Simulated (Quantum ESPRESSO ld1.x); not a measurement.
Results of a calculation; reference values are marked as such.
The aim is neutral vanadium in [Ar] 3d3 4s2. What will ld1.x (Quantum ESPRESSO 7.5) do with this input?

```
 &input
    zed=23.0,
    iswitch=1,
    rel=1,
    dft='BLYP',
    config='[Ar] 3d3 4s2',
    isic=1,
    latt=1,
    prefix='ld1',
    max_out_wfc=37,
    file_charge='ld1.rho',
 /
```

Answer. Refused. The program stops in ld1_readin with "isic and latter correction not allowed": the two corrections exclude each other.

Output (excerpt):

```
     Program LD1 v.7.5 starts

 %%%%%%%%%%%%%%%%%%%%%%%%%%%%%%%%%%%%%%%%%%%%%%%%%%%%%%%%%%%%%%%%%%%%%%%%%%%%%%
     Error in routine ld1_readin (1):
     isic and latter correction not allowed
 %%%%%%%%%%%%%%%%%%%%%%%%%%%%%%%%%%%%%%%%%%%%%%%%%%%%%%%%%%%%%%%%%%%%%%%%%%%%%%

     stopping ...
```

Run on one thread of a shared host, so times are rough (Intel(R) Xeon(R) Processor @ 2.60GHz): 0.46 s of CPU time, 0.57 s wall.
